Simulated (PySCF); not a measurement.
## Structure from NMR data

An unknown has the formula C$_{3}$HN$_{3}$O. Its calculated NMR data are:

$^{1}$H NMR (600 MHz, computed): δ 8.48 (s, 1H).

$^{13}$C{$^{1}$H} NMR (computed): δ 159.7, 150.7, 112.9.

PySCF calculation with spin–spin couplings from B3LYP/pcJ-1, GFN2-xTB geometry and GIAO PBE0/pcSseg-1 shieldings; isolated molecule, a single conformation, relativity neglected.

Scale: TMS for $^{1}$H (31.72 ppm), $^{13}$C (186.93 ppm) (reference shieldings calculated alike).

What is the structure?

Answers


- Rings plus π bonds: 5 (1 ring in the answer).
- 3 carbon signals for 3 carbons: no two carbons are equivalent.
- Carbon types of the structure: 2 × C, 1 × CH, which accounts for all hydrogens.
- δC 159.7: aromatic CH between two ring heteroatoms.
- δC 150.7: substituted aromatic carbon next to the ring oxygen.
- δC 112.9: nitrile carbon; this is the usual window of a C≡N carbon, which has no attached hydrogen.
- δH 8.48: hydrogen on an aromatic CH between two ring heteroatoms; it sits in the deshielding region of the aromatic ring current.

The compound is `N#Cc1nnco1`.

The shifts were computed for this structure.

Shifts are as computed. Against solution values, carbons near 30 ppm lie about +3 ppm off and those near 130 ppm about +5 ppm. Of 1211 compounds with measured shifts, 218 miss one by over three times the rms of a fit or turn the order of signals round; such compounds aren't used in these exercises.

Wall-clock times with 8 atoms in the input: PBE0/pcSseg-1 NMR shielding, 9.2 s; B3LYP/pcJ-1 indirect spin-spin coupling, 35 s. They ran on one thread (processor not recorded). The times give a sense of scale, and aren't a controlled comparison.
